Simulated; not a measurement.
Consider the ligand exchange at a Ge–N bond: `C[O][Ge]([NH2])([O]C)[O]C` + `C[SeH]` → `C[O][Ge]([O]C)([O]C)[Se]C` + NH₃.

Program: an electronic-structure code. Geometries: PBE0-D4/def2-TZVP. ΔE: electronic, gas phase. CCSD(T)/CBS is the MP2 limit (def2-TZVPP, def2-QZVPP) plus CCSD(T) − MP2 in def2-TZVPP, frozen cores. This one scheme is used for every species. Functionals use def2-TZVPP. For Ge, Se outer-core shells are correlated without core-valence functions, which leaves a few kJ/mol of doubt a bond. Scalar relativity is left out up to krypton. One conformer a species, not always the lowest.

(1) Is it downhill or uphill in electronic energy at CCSD(T)/CBS, and by how much? (Estimate.)

(2) What do these levels give: PBE-D4, CAM-B3LYP-D4, revPBE, r2SCAN, HF/def2-SVP, HF/CBS(def2)? (An estimate is asked.)

Largest T1 diagnostic among the species: 0.012.

## Answers

(1) Computed: Downhill: ΔE = -12.1 kcal/mol.

(2) The program gave: PBE-D4 -14.3, CAM-B3LYP-D4 -10.5, revPBE -12.0, r2SCAN -11.9, HF/def2-SVP -5.2, HF/CBS(def2) -5.9 kcal/mol.

From BLYP to BHLYP (50 % exact exchange), in def2-TZVPP and without D4, ΔE moves by +2.0 kcal/mol. The D4 term adds −3.0 kcal/mol with B3LYP and −1.8 kcal/mol with PBE0; it sums over pairs of atoms, weighted by their polarisabilities, and B3LYP, whose exchange is more repulsive, gets the larger term. Leaving LDA and LC-ωPBE aside and taking each functional with its dispersion term where it has one, the values, not all of them listed here, spread over 4.1 kcal/mol, from revPBE-D4 to CAM-B3LYP-D4.

B3LYP here is the variant with VWN-RPA as its local correlation; programs differ in this.

Wall times of runs on species here (4 to 21 atoms): CAM-B3LYP-D4/def2-TZVPP single point (4 runs), 0.56 to 8.5 s each on 2 to 6 threads, plus one NVIDIA H100 GPU for 2 of the runs; PBE0-D4/def2-TZVP vibrational analysis (2 runs), 7.5 to 43 s each on 2 threads. The processor was AMD EPYC 7R13 (where recorded). Some hosts and some GPUs were shared, and the program was a development build.
